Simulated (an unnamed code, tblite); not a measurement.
Removing an electron: Mn(S2COMe)3 (C₆H₉MnO₃S₆). The state is a quintet with charge 0. Geometry: r2SCAN-D4/def2-SVP. The unnamed code, gas phase; energy differences of separate SCF runs; the oxidised species is a quartet (the sextet lies 1.02 eV higher at PBE0-D4/def2-TZVP).

Cartesian coordinates in Å:
```
Mn -0.4841 0.0743 -0.2326
S -0.9674 -1.5889 -1.8691
C 0.6913 -1.4831 -2.3110
O 1.0472 -2.2849 -3.3047
C 2.4026 -2.2742 -3.7575
S 1.7585 -0.4330 -1.5278
H 2.4447 -3.0084 -4.5705
H 2.6772 -1.2725 -4.1213
H 3.0821 -2.5568 -2.9391
S -2.6466 -0.2526 1.1465
C -1.6048 -1.2627 2.0062
O -2.0992 -1.9199 3.0444
C -1.2613 -2.8028 3.7923
S 0.0481 -1.4401 1.5449
H -1.9005 -3.2163 4.5812
H -0.8772 -3.6084 3.1476
H -0.4151 -2.2521 4.2314
S -1.2252 1.8820 -1.6037
C -0.5167 2.8430 -0.3875
O -0.6122 4.1506 -0.5127
C -0.0511 4.9951 0.5003
S 0.2638 2.0734 0.9179
H -0.2619 6.0197 0.1748
H -0.5260 4.7907 1.4715
H 1.0337 4.8279 0.5783
```

The xTB rows come from tblite. Single mean-field runs in def2-TZVP are fitted with def2-universal-jkfit. At PBE-D4/def2-TZVP a triplet of charge 0 lies 0.09 eV below the quintet, each at its own geometry.

```json
{"level": "GFN2-xTB", "−HOMO (eV)": "–", "vertical IE (eV)": "11.41", "−LUMO (eV)": "–", "HOMO–LUMO gap (eV)": "–", "remarks": "–"}
{"level": "revPBE-D4/def2-TZVP", "−HOMO (eV)": "4.09", "vertical IE (eV)": "6.30", "−LUMO (eV)": "3.69", "HOMO–LUMO gap (eV)": "0.39", "remarks": "spin-contaminated (⟨S²⟩ 3.95) (+1 quartet)"}
```

(1) Estimate the rows for GFN1-xTB, PBE-D4/def2-TZVP.

Results:

(1) 
| level | −HOMO (eV) | vertical IE (eV) | −LUMO (eV) | HOMO–LUMO gap (eV) | remarks |
| --- | --- | --- | --- | --- | --- |
| GFN1-xTB | – | 11.40 | – | – | – |
| PBE-D4/def2-TZVP | 4.14 | 6.29 | 3.75 | 0.39 | spin-contaminated (⟨S²⟩ 3.94) (+1 quartet) |

Run but left out: r2SCAN-D4/def2-TZVP, r2SCANh-D4/def2-TZVP, PBE0-D4/def2-TZVP, CAM-B3LYP-D4/def2-TZVP (charge +1 quartet: ⟨S²⟩ 4.10 to 4.39, where a pure state has 3.75).  HOMO and LUMO are the levels of the spin that leaves or enters (xTB has no such levels and no spin-polarisation term). Other spin states of the ions may lie lower, which would lower the ionisation energy or raise the affinity. Raw xTB energy differences between charge states are shifted by several eV; the methods need an empirical correction for them.

Wall-clock times with 25 atoms in the input: PBE-D4/def2-TZVP single point in the unnamed code (2 runs), 4.2 to 6 s each on one NVIDIA H100 GPU, with 2 threads; revPBE-D4/def2-TZVP single point in the unnamed code (2 runs), 4.8 to 6 s each on one NVIDIA H100 GPU, with 2 threads. They ran on 2 threads of AMD EPYC 7R13, plus one NVIDIA H100 GPU. Each time covers all that its run computed. The hosts and some GPUs were shared, and the unnamed code was a development build.
